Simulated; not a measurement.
Cartesian coordinates in Å:
```
Si 1.542 1.738 0.818
Si -0.272 0.256 0.819
O 0.194 -1.353 0.694
C -0.417 -1.872 -0.508
Si -1.346 -0.315 -1.163
H 1.017 3.132 0.827
H 2.361 1.545 -0.409
H 2.411 1.549 2.011
H -1.102 0.501 2.037
H -1.077 -2.707 -0.251
H 0.358 -2.248 -1.181
H -2.827 -0.439 -1.234
H -0.845 0.214 -2.460
```

The species carries charge 0 and has multiplicity 1.

Q: List the PBE0/def2-TZVPP orbital energies in eV. (Estimate.)

A: Computed: Occupied: -1803.04, -1802.57, -1802.45, -522.63, -279.46, -145.30, -144.94, -144.83, -99.99, -99.95, -99.93, -99.60, -99.58, -99.57, -99.48, -99.48, -99.47, -28.21, -18.89, -16.11, -15.00, -13.27, -12.85, -12.48, -11.48, -9.99, -9.89, -9.85, -9.33, -8.15, -7.85, -7.36. Lowest empty: -0.82, -0.31, 0.02, 0.48, 0.91, 1.43, 1.49, 1.84.
